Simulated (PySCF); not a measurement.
Two structures of CH7FOSi, singlet, reached by relaxing down either side of one saddle point (PBE0-D4/def2-TZVP). Energies are electronic, without zero-point energy. PySCF 2.14 with density fitting (its default auxiliary sets; JK sets also for MP2 and CCSD(T)); basis: def2-TZVPP and def2-QZVPP; cores frozen in the correlated methods. Extrapolation: Hartree–Fock as exp(−7.88 √X), correlation as X^−2.97. First:

| atom | x (Å) | y (Å) | z (Å) |
| --- | --- | --- | --- |
| Si1 | 0.6611 | 0.1660 | 1.2317 |
| H2 | 1.6919 | -0.5940 | 0.4427 |
| O3 | -0.8514 | -0.2750 | 0.8109 |
| C4 | -1.4598 | 0.0287 | -0.4296 |
| H5 | 0.9082 | 1.6108 | 0.9824 |
| H6 | 0.8459 | -0.1853 | 2.6558 |
| H7 | 1.7154 | -0.5877 | -1.2387 |
| F8 | 1.5115 | -0.5078 | -2.1412 |
| H9 | -0.9740 | -0.5046 | -1.2517 |
| H10 | -2.5044 | -0.2789 | -0.3742 |
| H11 | -1.4207 | 1.1032 | -0.6383 |

Second:

| atom | x (Å) | y (Å) | z (Å) |
| --- | --- | --- | --- |
| Si1 | 0.5192 | 0.5837 | 0.3751 |
| H2 | 3.2967 | -2.4631 | 1.0350 |
| O3 | -1.0433 | 0.1553 | 0.2917 |
| C4 | -1.9164 | 0.4623 | -0.7749 |
| H5 | 0.6913 | 2.0130 | 0.0177 |
| H6 | 0.9869 | 0.2373 | 1.7295 |
| H7 | 2.9703 | -2.0512 | 0.5045 |
| F8 | 1.3973 | -0.2384 | -0.6788 |
| H9 | -1.7795 | -0.2410 | -1.6009 |
| H10 | -2.9415 | 0.3826 | -0.4109 |
| H11 | -1.7559 | 1.4804 | -1.1473 |

Problem. Which bonds change from the first to the second?

Solution. CH₆OSi ([CH3][O][SiH3]) + HF → CH₅FOSi ([CH3][O][SiH2][F]) + H₂; bonds formed: Si1–F8, H2–H7; bonds broken: Si1–H2, H7–F8.

Problem. Give the saddle point's structure and its height above each. (An estimate is asked for; the value comes from the calculation.)

Solution. The calculation gives: 127.7 kJ/mol above the first and 255.1 kJ/mol above the second (CCSD(T) at an estimated basis limit (MP2 extrapolated from triple and quadruple zeta, plus CCSD(T) − MP2 in triple zeta)).
```tsv
atom	x (Å)	y (Å)	z (Å)
Si1	0.6956	0.1615	0.8343
H2	1.9591	-0.9784	0.7859
O3	-0.8775	-0.0742	0.5068
C4	-1.5478	0.1296	-0.7197
H5	1.3050	1.4874	0.6117
H6	0.6717	-0.1146	2.2938
H7	1.8175	-0.8401	-0.1696
F8	1.1840	-0.3197	-1.0326
H9	-1.1797	-0.5548	-1.4854
H10	-2.6095	-0.0523	-0.5481
H11	-1.4184	1.1556	-1.0771
```

T1 diagnostic: at most 0.013.

Labels in which every atom is bracketed show which atoms are joined, not bond orders.

For scale, one of the runs: CCSD(T)/def2-TZVPP, 233 basis functions, launched by `OMP_NUM_THREADS=4 python run.py`. Time: 15 min of wall clock on 4 CPU threads of an Arm Neoverse V2; the host was shared. Peak host memory: 4.5 GiB.
